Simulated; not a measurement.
Reaction (redistribution): `ClC[SiH2][SbH2]` + `[SiH3]BCl` → `Cl[BH][SbH2]` + `[SiH3][SiH2]CCl`

Gas-phase electronic energies from the program, PBE0-D4/def2-TZVP geometries. CCSD(T)/CBS adds triple-zeta CCSD(T) − MP2 to the extrapolated MP2 energy (def2 sets, frozen cores). This one scheme is used for every species. DFT in def2-TZVPP. Elements past krypton have def2 core potentials. For Sb outer-core shells are correlated without core-valence functions, which leaves a few kJ/mol of doubt a bond. One conformer a species, not always the lowest.

`ClC[SiH2][SbH2]`:

```xyz
10

Cl    0.208   -2.197   -0.753
C     0.997   -0.599   -0.717
Si   -0.283    0.779   -0.533
Sb   -1.568    0.722    1.691
H     1.708   -0.599    0.110
H     1.552   -0.489   -1.650
H     0.440    2.080   -0.621
H    -1.241    0.691   -1.666
H    -1.723   -0.974    1.595
H    -0.091    0.587    2.543
```

`[SiH3]BCl`:

```xyz
7

Si    0.308   -0.808    0.060
B    -0.335    1.102    0.014
Cl   -1.541    1.630   -1.123
H     1.778   -0.827   -0.185
H    -0.364   -1.672   -0.944
H     0.071   -1.366    1.422
H     0.083    1.941    0.755
```

`Cl[BH][SbH2]`:

```xyz
6

Cl   -1.440   -1.208   -1.368
B    -0.724    0.186   -0.617
Sb    1.370    0.151    0.147
H    -1.367    1.191   -0.625
H     0.966    1.037    1.546
H     1.196   -1.357    0.917
```

`[SiH3][SiH2]CCl`:

Z-matrix (Å, degrees):
```
Si
Si 1 2.344
H 1 1.487 2 110.4
H 1 1.488 2 110.3 3 120.2
H 1 1.489 2 110.3 3 -120.2
C 2 1.889 1 109.7 3 179.7
H 2 1.486 1 110.2 3 -60.5
H 2 1.486 1 110.2 3 59.9
Cl 6 1.786 2 110.5 1 -180.0
H 6 1.091 2 111.6 1 -60.6
H 6 1.091 2 111.6 1 60.6
```

```json
{"level": "PBE0-D4", "ΔE (kJ/mol)": "9.0"}
{"level": "HF/def2-TZVPP", "ΔE (kJ/mol)": "9.7"}
```

Question: What does CCSD(T)/CBS give? (Estimate.)

Answer: Computed: +10.0 kJ/mol. The listed levels differ from it by -1.0, -0.3 kJ/mol.

Largest T1 diagnostic among the species: 0.015.

CCSD(T)/CBS has its own doubt, a few kJ/mol and more with outer-core shells, so smaller differences from it don't rank the levels.

Wall times of runs on species here (6 to 11 atoms): PBE0-D4/def2-TZVPP single point (4 runs), 1.8 to 4.1 s each on 2 to 4 threads; PBE0-D4/def2-TZVP relaxation (4 runs), 17 to 66 s each on 2 to 4 threads; PBE0-D4/def2-TZVP vibrational analysis (2 runs), 48 to 54 s each on 2 threads; CCSD(T)/def2-TZVPP single point (4 runs), 2.2 s to 3.9 min each on 2 to 4 threads, plus one NVIDIA H100 GPU for one of the runs. They ran on various AMD EPYC and Arm Neoverse processors. The hosts and some GPUs were shared with other jobs. The program was a development build.
